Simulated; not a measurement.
An input meant for Ti2O2⁺ (charge 1, doublet; atoms displaced at random, 0.15 Å in each coordinate).

```yaml
crystal:
  periodic: [false, false, false]
  atoms:
    - {symbol: Ti, position_ang: [1.037900, 0.235654, 1.106594]}
    - {symbol: Ti, position_ang: [-0.959421, -0.349479, -0.846922]}
    - {symbol: O, position_ang: [0.774236, -0.837757, -0.594107]}
    - {symbol: O, position_ang: [-0.683395, 1.046447, 0.515921]}
basis:
  gaussian: {orbitals: def2-SVP, nuclear_model: gaussian}
total_charge: 1
magnetization: {spin_polarized: true, initial_magnetization: 1}
hamiltonian: {xc: {name: HF}}
correlation: {method: mp2, frozen_orbitals: {Ti: 9}}
scf: {omitted_lower_state_checks: [starts]}
output: {forces: true}
```

```sh
$ dft run in.yaml --threads 4 --pin off --events-out ev --progress --plain --max-ram 3916MiB
```

Shortened log:

```
Functional definition: HF
Error: "frozen_orbitals" has no count for O
```

In this input frozen orbitals are typed for one element alone, and the program wants a count for each (the count typed has to fit that element's core, too). The program refused the input.

Cost: the run behind this (4 atoms in its input) lasted 0.05 s of wall time on 4 threads of Arm Neoverse N1. The host was shared, and the program was a development build.
